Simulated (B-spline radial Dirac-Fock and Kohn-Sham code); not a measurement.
**Form factor and incoherent scattering function of Re⁴⁺**

System: Re⁴⁺ in the configuration [Xe] 4f14 5d2 6p1 (not the ground configuration).

Input of the calculation (task.json; shells as n, l, electrons):

```json
{"items": [{
  "Z": 75,
  "q": 4,
  "cfg": [[1, 0, 2], [2, 0, 2], [2, 1, 6], [3, 0, 2], [3, 1, 6], [3, 2, 10], [4, 0, 2], [4, 1, 6], [4, 2, 10], [4, 3, 14], [5, 0, 2], [5, 1, 6], [5, 2, 2], [6, 1, 1]],
  "A": 187,
  "rrms": 5.3698,
  "do": ["scatter"],
  "s": [0.0, 0.06, 0.08, 0.09, 0.11, 0.14, 0.17, 0.21, 0.26, 0.32, 0.39, 0.48, 0.59, 0.72, 0.88, 1.08, 1.33, 1.63, 2.0, 2.45, 3.01, 3.69, 4.52],
  "pz": [0, 0.1, 0.2, 0.3, 0.4, 0.5, 0.6, 0.8, 1.0, 1.2, 1.4, 1.6, 1.8, 2.0, 2.5, 3.0, 4.0, 5.0, 7.0, 10.0, 15.0, 20.0, 30.0, 40.0, 60.0, 100.0],
  "hv_scatter": [1000, 2000, 8047.8, 30000, 50000, 100000, 500000, 1000000]
}]}
```

Run with: `python xray_run.py task.json out`

These are calculated numbers from a radial B-spline solver; the model is configuration-average Dirac-Fock orbitals. f₀ is the Fourier transform of the spherical electron density, S the Waller-Hartree incoherent function, and s = sin θ/λ. The electron scattering factor follows from the Mott-Bethe formula f_e = 0.023934 Å⁻¹·(Z − f₀)/s².

```
s (Å⁻¹)      f₀       S  f_e (Å)
      0  71.000   0.000        –
   0.06  70.040   1.115   32.975
   0.08  69.337   1.851   21.177
   0.09  68.927   2.254   17.944
   0.11  68.007   3.102   13.832
   0.14  66.430   4.422   10.466
   0.17  64.685   5.764    8.542
   0.21  62.206   7.566    6.943
   0.26  58.991   9.809    5.668
   0.32  55.111  12.421    4.649
   0.39  50.734  15.323    3.818
   0.48  45.577  18.807    3.056
   0.59  40.137  22.605    2.397
   0.72  34.789  26.426    1.857
   0.88  29.429  30.430    1.408
   1.08  24.248  34.793    1.041
   1.33  19.786  39.552    0.747
   1.63  16.548  44.464    0.527
      2  14.053  49.284    0.365
   2.45  11.579  53.444    0.253
   3.01   8.865  56.971    0.175
   3.69   6.587  59.983    0.120
   4.52   5.178  62.604    0.082
```

f₀ starts at the number of electrons, 71, and has fallen to half at s ≈ 0.70 Å⁻¹. The sum of ⟨r²⟩ over the electrons is 37.46 bohr². For an ion f_e diverges as s goes to zero, because of the net charge.
